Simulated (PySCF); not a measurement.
CH5Ge2N, SMILES [CH]1=[N][GeH2][GeH2]1.

Geometry optimised at B3LYP-D3(BJ)/def2-SVP. The structure was generated by enumeration, and PubChem lists no compound with its InChIKey, so it may never have been made.

Two levels are set side by side: TDA-PBE/def2-SVPD (PySCF) and TDA-B3LYP/def2-SVPD (PySCF). Vertical, same geometry. The lowest singlet is HOMO→LUMO 99 % with PBE and HOMO→LUMO 99 % with the other functional; states are paired by order. Differences are taken from unrounded values.

```json
[
 {"quantity": "lowest singlet excitation (eV)", "TDA-B3LYP": "3.80", "TDA-PBE": "3.70", "TDA-PBE minus TDA-B3LYP": "-0.10"},
 {"quantity": "lowest triplet excitation (TDA) (eV)", "TDA-B3LYP": "3.10", "TDA-PBE": "2.99", "TDA-PBE minus TDA-B3LYP": "-0.11"},
 {"quantity": "first bright state (f over 0.05) (eV)", "TDA-B3LYP": "6.34", "TDA-PBE": "5.96", "TDA-PBE minus TDA-B3LYP": "-0.38"},
 {"quantity": "its oscillator strength", "TDA-B3LYP": "0.28", "TDA-PBE": "0.14", "TDA-PBE minus TDA-B3LYP": "-0.14"}
]
```

Rough cost on one machine, each run with all the roots and properties that it gave: TDA-B3LYP against TDA-PBE about 2 times.
